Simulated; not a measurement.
`C[O][Mo](=[O])(=[O])[F]` + `C[NH][AlH][SH]` → `C[N](C)[AlH][SH]` + `[O]=[Mo](=[O])([OH])[F]`  (substitution at a C–O bond)

Program: an electronic-structure code. Geometries: PBE0-D4/def2-TZVP. ΔE: electronic, gas phase. CCSD(T)/CBS is the MP2 limit (def2-TZVPP, def2-QZVPP) plus CCSD(T) − MP2 in def2-TZVPP, frozen cores. Functionals use def2-TZVPP. HSE06 is defined as in plane-wave codes. Elements past krypton have def2 core potentials. For Mo outer-core shells are correlated without core-valence functions, which leaves a few kJ/mol of doubt a bond. One conformer a species, not always the lowest.

```tsv
level	ΔE (eV)
LDA (SPW92)	-0.20
BLYP-D4	-0.08
HSE06	-0.13
MP2/def2-QZVPP	-0.16
```

Task: What does CCSD(T)/CBS give? (Best estimate.)

Result: Computed: -0.14 eV. The listed levels differ from it by -0.06, 0.06, 0.01, -0.02 eV.

Largest T1 diagnostic among the species: 0.025, so the coupled-cluster value is less sure than usual.

The D4 term adds −0.03 eV with B3LYP and −0.02 eV with PBE0; it sums over pairs of atoms, weighted by their polarisabilities, and B3LYP, whose exchange is more repulsive, gets the larger term. Leaving LDA and LC-ωPBE aside and taking each functional with its dispersion term where it has one, the values, not all of them listed here, spread over 0.08 eV, from revPBE-D4 to BLYP-D4. LDA lies −0.09 eV from PBE without D4.

B3LYP here is the variant with VWN-RPA as its local correlation; programs differ in this.

CCSD(T)/CBS has its own doubt, a few kJ/mol and more with outer-core shells, so smaller differences from it don't rank the levels.

Wall times of runs on species here (6 to 13 atoms): revPBE-D4/def2-TZVPP single point (4 runs), 2.6 to 12 s each on 2 to 4 threads, plus one NVIDIA H100 GPU for one of the runs; CCSD(T)/def2-TZVPP single point (4 runs), 7 s to 8.4 min each on 2 to 4 threads, plus one NVIDIA H100 GPU for one of the runs. They ran on various AMD EPYC and Arm Neoverse processors. The hosts and some GPUs were shared, so the times are rough. The program was a development build.
